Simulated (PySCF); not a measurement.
## [C6H9OS]+, charge +1

Cartesian coordinates in Å; atom numbers follow the order of the lines, from 1:
```xyz
17

C    -2.6091    0.3035   -0.4974
C    -1.5273   -0.1521    0.1080
C    -1.1443   -0.6850    1.4721
O     0.1932   -0.9249    0.9520
C    -0.1311   -0.4137   -0.2451
C     0.6860   -0.4680   -1.4520
S     1.0501    1.2031   -0.7909
C     2.4657    0.8650    0.2728
H    -2.5924    0.6294   -1.5235
H    -3.5494    0.3612    0.0232
H    -1.1360    0.0308    2.2940
H    -1.6180   -1.6176    1.7754
H     0.1572   -0.4227   -2.3967
H     1.5329   -1.1450   -1.4534
H     2.7340    1.8073    0.7436
H     2.1851    0.1377    1.0343
H     3.2963    0.5031   -0.3264
```

Total charge +1.

The calculation used GIAO B97-2/pcSseg-1 magnetisability, rotational g tensor and spin-rotation constants, non-relativistic, gas phase in PySCF 2.14.0. Geometry: GFN2-xTB.

The bonding changed while the geometry was optimised; results refer to the coordinates, not to the name. For an ion the centre-of-mass motion in the field is neglected.

Task: Give the nuclear spin-rotation constants along the inertial axes (H = +C I·J) beside the isotropic shieldings.

Result: Rotational constants 3.0351, 1.3848, 1.1560 GHz. A star marks the isotopologue with that one atom substituted, in its own axes.
```
atom  isotope  Caa (kHz)  Cbb (kHz)  Ccc (kHz)  mean (kHz)  σ (ppm)
  H9       1H     -0.295      0.080     -0.142      -0.119     25.2
 H10       1H      0.153     -0.163     -0.107      -0.039     25.1
 H11       1H     -0.368     -0.123      0.043      -0.150     25.9
 H12       1H     -0.066     -0.095     -0.095      -0.085     25.8
 H13       1H     -0.357     -0.015     -0.117      -0.163     28.1
 H14       1H     -0.244     -0.136     -0.067      -0.149     28.5
 H15       1H     -0.294     -0.172     -0.016      -0.161     29.1
 H16       1H     -0.204     -0.049     -0.153      -0.135     29.1
 H17       1H     -0.137     -0.181     -0.071      -0.130     29.3
  C1     13C*      1.126      0.535      0.200       0.620     53.4
  C2     13C*      1.103      0.507      0.266       0.625     48.6
  C3     13C*      0.607      0.361      0.286       0.418    102.2
  O4     17O*     -0.635     -0.229     -0.171      -0.345    180.0
  C5     13C*      1.099      0.433      0.322       0.618     48.7
  C6     13C*      0.447      0.224      0.213       0.295    149.6
  S7     33S*      0.642      0.184      0.336       0.387    592.9
  C8     13C*      0.457      0.180      0.173       0.270    163.7
```
For the geometry as given, no vibrational averaging.

Task: How do the rotational constants and the g tensor change when H9, H10, H11, H12, H13, H14, H15, H16, H17 are replaced by deuterium?

Result: Constants 2.5644, 1.1936, 1.0032 GHz; g -0.0064, 0.0044, 0.0062, against -0.0078, 0.0058, 0.0067 before.

Time and hardware: the PySCF run behind this (17 atoms in its input) took 60 s of wall time on one thread of Arm Neoverse N1, with a peak memory of 0.94 GiB. The host was shared with other jobs, which can slow a run.
